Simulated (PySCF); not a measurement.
trans-dichloroethylene (C2H2Cl2), singlet, at a GFN2-xTB geometry. Base run: LC-WPBE/6-31G, TDA (PySCF).

Input for PySCF:
```python
from pyscf import gto, scf, dft, tdscf

mol = gto.Mole()
mol.atom = '''
    Cl    2.10612251    0.34304645    0.03192064
    C     0.54917716   -0.36945412   -0.00152813
    C    -0.54917716    0.36945412    0.00152813
    Cl   -2.10612251   -0.34304645   -0.03192064
    H     0.54621071   -1.44774732   -0.02471098
    H    -0.54621071    1.44774732    0.02471098
'''
mol.basis = '6-31g'
mol.verbose = 4
mol.build()

mf = dft.RKS(mol)
mf.xc = 'lc_wpbe'
mf.kernel()
td = mf.TDA()
td.nstates = 5
td.kernel()
td.analyze()
```

Variants of this job, named by their change:

```tsv
change	first excitation (eV)	oscillator strength of the first	second (eV)	core-seconds (rough)
base	6.90	0.000	7.53	50
conv_tol = 1e-3	6.90	0.000	7.53	40
nstates = 15	6.90	0.000	7.53	60
functional = m062x	6.45	0.000	7.40	60
nstates = 2	6.90	0.000	7.53	40
nstates = 10	6.90	0.000	7.53	50
functional = hf	7.32	0.000	7.90	3
basis = 6-31G*	6.76	0.000	7.34	70
functional = blyp	5.92	0.000	6.56	20
functional = camb3lyp	6.55	0.000	7.26	40
```

An iterative solver can miss low states, so a row lists the states that it found.
